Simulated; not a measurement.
Reaction (cleavage of the Si–Al bond): `[CH3][Al]([SiH3])[Cl]` + `OC(O)=S` → `OC(=S)O[SiH3]` + `[CH3][AlH][Cl]`

Calculated with an electronic-structure code (gas phase, PBE0-D4/def2-TZVP geometries, no zero-point term in ΔE). CBS: MP2 limit from def2 TZ/QZ plus the TZ coupled-cluster correction, frozen cores. Each species was taken in one conformer, which may not be the lowest.

```
                species  CCSD(T)/CBS(def2) energy (Eh)
`[CH3][Al]([SiH3])[Cl]`                    -1032.60718
              `OC(O)=S`                     -587.37155
        `OC(=S)O[SiH3]`                     -877.68797
       `[CH3][AlH][Cl]`                     -742.32416
```

Question: Work out ΔE.

Answer: ΔE = (-877.68797) + (-742.32416) − (-1032.60718) − (-587.37155) = -0.03340 Eh = -21.0 kcal/mol.

Largest T1 diagnostic among the species: 0.016.

The D4 term adds −1.0 kcal/mol with B3LYP and −0.4 kcal/mol with PBE0; it sums over pairs of atoms, weighted by their polarisabilities, and B3LYP, whose exchange is more repulsive, gets the larger term. From PBE to PBE0 (25 % exact exchange), in def2-TZVPP and without D4, ΔE moves by −1.7 kcal/mol. In def2-TZVPP, CCSD(T) changes the Hartree–Fock value by +3.9 kcal/mol (the triples alone add +0.3 kcal/mol) and MP2 changes it by +1.5 kcal/mol.

B3LYP here is the variant with VWN-RPA as its local correlation; programs differ in this.

Wall-clock times of runs on species here (6 to 10 atoms): PBE0-D4/def2-TZVPP single point (4 runs), 1.2 to 3.2 s each on 2 to 4 threads; PBE0-D4/def2-TZVP vibrational analysis (3 runs), 34 to 76 s each on 2 threads. They ran on Arm Neoverse V1 or Intel Xeon Platinum 8581C (where recorded). Some hosts were shared, and the program was a development build.
